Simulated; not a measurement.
Species: Tl IV. Configuration: [Kr] 4d10 4f14 5p6 5d10 6s2 (not the ground configuration). Method: scalar-relativistic Kohn-Sham, PBE, spin-polarised, spherical densities, point nucleus; computed with a radial shooting solver on a logarithmic mesh with Libxc functionals.

Local quantities along the radius. ELF = 1/(1 + alpha^2) is the electron localisation function; alpha = (tau - tau_W)/tau_unif compares the Pauli kinetic energy density with that of the uniform gas (summed over spins); s = |grad rho|/(2 (3 pi^2)^(1/3) rho^(4/3)) is the reduced gradient; -r V(r) is the screened charge that the Kohn-Sham potential of spin up presents (atomic units); r v_xc is r times the local exchange-correlation potential of spin up (hartree bohr). tau is taken from the large components.

| r (bohr) | ELF | alpha | s | -r V(r) | r v_xc |
|---|---|---|---|---|---|
| 0.0008355 | 1.000 | 0.02149 | 1.007 | 80.62 | -0.1370 |
| 0.0009649 | 1.000 | 0.02223 | 0.9309 | 80.55 | -0.1443 |
| 0.001114 | 0.999 | 0.02315 | 0.8652 | 80.47 | -0.1531 |
| 0.001297 | 0.999 | 0.02436 | 0.8060 | 80.36 | -0.1641 |
| 0.001498 | 0.999 | 0.02578 | 0.7585 | 80.25 | -0.1764 |
| 0.001744 | 0.999 | 0.02767 | 0.7165 | 80.12 | -0.1912 |
| 0.002014 | 0.999 | 0.02991 | 0.6837 | 79.97 | -0.2073 |
| 0.002326 | 0.999 | 0.03274 | 0.6572 | 79.81 | -0.2252 |
| 0.002708 | 0.999 | 0.03655 | 0.6356 | 79.60 | -0.2461 |
| 0.003128 | 0.998 | 0.04122 | 0.6209 | 79.38 | -0.2678 |
| 0.003612 | 0.998 | 0.04732 | 0.6116 | 79.12 | -0.2911 |
| 0.004205 | 0.997 | 0.05592 | 0.6074 | 78.81 | -0.3174 |
| 0.004856 | 0.996 | 0.06701 | 0.6088 | 78.47 | -0.3433 |
| 0.005608 | 0.993 | 0.08232 | 0.6155 | 78.09 | -0.3700 |
| 0.006529 | 0.989 | 0.1054 | 0.6282 | 77.62 | -0.3983 |
| 0.00754 | 0.982 | 0.1373 | 0.6455 | 77.12 | -0.4243 |
| 0.008778 | 0.966 | 0.1878 | 0.6686 | 76.53 | -0.4502 |
| 0.01014 | 0.936 | 0.2610 | 0.6932 | 75.88 | -0.4722 |
| 0.01171 | 0.878 | 0.3725 | 0.7167 | 75.16 | -0.4910 |
| 0.01363 | 0.767 | 0.5514 | 0.7320 | 74.31 | -0.5071 |
| 0.01574 | 0.614 | 0.7923 | 0.7242 | 73.39 | -0.5192 |
| 0.01818 | 0.460 | 1.084 | 0.6786 | 72.37 | -0.5292 |
| 0.02116 | 0.356 | 1.345 | 0.5804 | 71.16 | -0.5410 |
| 0.02444 | 0.336 | 1.407 | 0.4573 | 69.90 | -0.5639 |
| 0.02823 | 0.391 | 1.248 | 0.3481 | 68.51 | -0.6112 |
| 0.03286 | 0.514 | 0.9723 | 0.2872 | 66.91 | -0.6851 |
| 0.03795 | 0.640 | 0.7506 | 0.2858 | 65.23 | -0.7606 |
| 0.04418 | 0.724 | 0.6178 | 0.3262 | 63.29 | -0.8298 |
| 0.05102 | 0.739 | 0.5944 | 0.3852 | 61.27 | -0.8763 |
| 0.05892 | 0.683 | 0.6813 | 0.4452 | 59.09 | -0.9001 |
| 0.0686 | 0.543 | 0.9180 | 0.4780 | 56.59 | -0.9026 |
| 0.07922 | 0.399 | 1.228 | 0.4382 | 54.06 | -0.8968 |
| 0.09149 | 0.351 | 1.361 | 0.3259 | 51.38 | -0.9168 |
| 0.1065 | 0.439 | 1.131 | 0.2237 | 48.44 | -1.008 |
| 0.123 | 0.593 | 0.8278 | 0.2180 | 45.53 | -1.125 |
| 0.1432 | 0.702 | 0.6521 | 0.2912 | 42.33 | -1.214 |
| 0.1654 | 0.696 | 0.6612 | 0.3947 | 39.20 | -1.236 |
| 0.191 | 0.555 | 0.8951 | 0.4836 | 36.01 | -1.194 |
| 0.2223 | 0.337 | 1.403 | 0.4544 | 32.58 | -1.118 |
| 0.2568 | 0.294 | 1.549 | 0.2706 | 29.35 | -1.121 |
| 0.2966 | 0.454 | 1.096 | 0.1547 | 26.24 | -1.276 |
| 0.3452 | 0.655 | 0.7254 | 0.1995 | 23.01 | -1.424 |
| 0.3987 | 0.722 | 0.6210 | 0.3118 | 20.10 | -1.490 |
| 0.4605 | 0.679 | 0.6878 | 0.4455 | 17.44 | -1.456 |
| 0.5361 | 0.517 | 0.9672 | 0.5760 | 14.94 | -1.337 |
| 0.6191 | 0.329 | 1.428 | 0.6069 | 12.85 | -1.204 |
| 0.7207 | 0.277 | 1.617 | 0.4781 | 10.93 | -1.135 |
| 0.8323 | 0.396 | 1.234 | 0.3704 | 9.404 | -1.190 |
| 0.9613 | 0.551 | 0.9023 | 0.3913 | 8.062 | -1.247 |
| 1.119 | 0.605 | 0.8086 | 0.4939 | 6.838 | -1.248 |
| 1.292 | 0.566 | 0.8757 | 0.6182 | 5.887 | -1.194 |
| 1.493 | 0.490 | 1.021 | 0.7547 | 5.147 | -1.107 |
| 1.738 | 0.416 | 1.185 | 0.9210 | 4.576 | -1.000 |
| 2.007 | 0.374 | 1.293 | 1.136 | 4.191 | -0.8903 |
| 2.318 | 0.353 | 1.353 | 1.473 | 3.905 | -0.7653 |
| 2.698 | 0.331 | 1.421 | 2.075 | 3.684 | -0.6301 |
| 3.116 | 0.290 | 1.565 | 3.079 | 3.561 | -0.5421 |
| 3.627 | 0.214 | 1.916 | 5.090 | 3.475 | -0.4706 |
| 4.189 | 0.123 | 2.668 | 8.997 | 3.363 | -0.3616 |
| 4.838 | 0.049 | 4.409 | 17.56 | 3.233 | -0.2327 |
| 5.632 | 0.011 | 9.302 | 40.18 | 3.123 | -0.1232 |

On this mesh the ELF has minima near r = 0.024, 0.091, 0.26, 0.72 bohr, which separate the shells, and maxima near 0.051 (0.74), 0.14 (0.70), 0.40 (0.72), 1.1 (0.60).

The calculation behind this needed 0.29 s of wall time on one thread of Arm Neoverse V2. The host was shared with other jobs.
